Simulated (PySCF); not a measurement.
## Which determinant of BeAt lies lowest?

Unrestricted PBE0; PySCF, scalar-relativistic core potentials, basis sets Be cc-pVDZ, At cc-pVDZ-PP with ECP60. Outer shells of the fragments: Be 2s2; At 5d10 6s2 6p5.

Followed along the bond (rough minima from three points):

| 2Ms+1 | unpaired | ⟨S²⟩ at the start | R at minimum (Å) | Te (eV) |
| --- | --- | --- | --- | --- |
| 2 | σ ↑ | 0.75 | 2.28 | 0.00 |
| 4 | σ ↑, π ↑↑ | 3.75 | none in the scan | ≤ 4.40 |

Solutions found at the starting distance of 2.385 Å, counted from the lowest of them; the search is not exhaustive and high or unbound solutions are not listed, so other states can lie among these:

```
2Ms+1   unpaired   term  E (eV)  ⟨S²⟩  ⟨Lz²⟩  μ (D)
    2        σ ↑    ²Σ⁺    0.00  0.75   0.00  -0.78
    2        π ↑     ²Π    2.75  0.78   1.00  -2.43
    2        π ↑     ²Π    3.59  0.75   1.00   4.95
    4  σ ↑, π ↑↑  mixed    4.48  3.75   2.00   4.44
    4  σ ↑, π ↑↑  mixed    4.67  3.75   2.00   4.43
    4  σ ↑↑, π ↑     ⁴Π    5.89  3.75   1.00   3.57
    4  σ ↑↑, π ↑     ⁴Π    6.66  3.75   1.00   2.64
    4      σ ↑↑↑    ⁴Σ⁺    7.89  3.76   0.00   1.46
```

A term symbol is given only where ⟨S²⟩ and ⟨Lz²⟩ are close to those of a pure state; real π, δ and φ orbitals otherwise mix terms. A positive dipole means Be(−)At(+).

Spin–orbit coupling is left out, which matters for elements this heavy, above all for dissociation energies. Counting both spins, an empty level lies below a filled one in some of these solutions, because spin and occupation are held.

Cost: the PySCF run behind this (2 atoms in its input) took 5.2 s of wall time on one thread of Intel Xeon Platinum 8488C (Sapphire Rapids). The host was shared with other jobs.
